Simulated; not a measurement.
The gradient vanishes at this geometry of GaH2.

```xyz
3

Ga     0.0000     0.3964     0.0000
H      0.0000    -0.3953     1.3827
H      0.0000    -0.3953    -1.3827
```
Charge 0, spin multiplicity 2.

Task: A frequency calculation with PBE0-D3(BJ)/def2-TZVP, unrestricted follows. What does it show?

Result: Minimum. Harmonic wavenumbers (cm⁻¹): 734, 1812, 1874. The finite-difference Hessian keeps the D3 coordination weights fixed. At this point <S²> = 0.75.
